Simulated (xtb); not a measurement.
Cl$_{2}$Si, triplet, from a rough starting geometry (the spin is typed, not shown lowest).

Here is a job for xtb.
```
$ xtb mol.xyz --gfn 2 --uhf 2 --opt vtight --json

# file mol.xyz
3

Si     0.03445543     0.00392403     0.87986347
Cl     1.03612903     1.19570307    -0.43215801
Cl    -1.01525364    -1.25740437    -0.43537822
```

**Question.** What does this run give for the total energy at the end of the optimisation, dipole moment?

**Answer.** 
```yaml
total_energy_at_the_end_of_the_optimisation: -10.7807 Eh
dipole_moment: 0.22 D
```
